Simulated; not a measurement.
Program: an electronic-structure code.

Input file:

```yaml
crystal:
  periodic: [false, false, false]
  atoms:
    - { symbol: B, position_ang: [0.010727, -0.202718, -0.112025] }
    - { symbol: F, position_ang: [-0.027181, -0.497596, 1.187595] }
    - { symbol: C, position_ang: [1.397147, 0.022951, -0.814459] }
    - { symbol: H, position_ang: [2.009325, -0.87913, -0.728207] }
    - { symbol: H, position_ang: [1.292688, 0.276021, -1.868638] }
    - { symbol: H, position_ang: [1.9472, 0.822835, -0.311428] }
    - { symbol: O, position_ang: [-1.158066, -0.114371, -0.76466] }
    - { symbol: H, position_ang: [-1.91864, -0.274791, -0.225478] }
magnetization:
  spin_polarized: true
  initial_magnetization: 1
basis:
  gaussian: { orbitals: def2-SVP }
hamiltonian:
  xc: hf
md:
  timestep: 0.5
  n_steps: 25
  ensemble: nvt_langevin
  temperature: 300.0
  initial_velocities: maxwell_boltzmann
  seed: 281975
  friction: 0.02
```

Launched with:

```bash
$ dft run input.yaml --threads 1 --pin off --max-ram 2048MiB --backend cpu --events-out ev --progress --plain --runs-dir out
```

Q: What does the program answer?

A: The input was rejected before any iteration.

```
Error: a molecule whose nuclei and cores have a total charge of 32 cannot have a net charge of 0 together with 1 unpaired electrons
```

Cost: the run behind this (8 atoms in its input) lasted 0.02 s of wall time on one thread of Arm Neoverse V2. The host was shared, and the program was a development build.
